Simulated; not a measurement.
The input:
Input:
```yaml
crystal:
  periodic: [false, false, false]
  atoms:
    - {symbol: C, position_ang: [-0.64566325, 0.05423353, 0.06571365]}
    - {symbol: F, position_ang: [0.67813264, -0.05693569, -0.03196981]}
    - {symbol: H, position_ang: [-1.19444638, -0.85777853, -0.05263065]}
    - {symbol: H, position_ang: [-1.03476786, 1.04479852, -0.05392294]}
basis:
  gaussian:
    orbitals: STO-3G
hamiltonian:
  xc: {name: SVWN5}
magnetization: {spin_polarized: true, initial_magnetization: 1}
```

Problem. What does this run give for the total energy, number of basis functions, <S^2>?

Solution. 
* **total energy**: -136.0958 Eh
* **number of basis functions**: 12
* **<S^2>**: 0.751
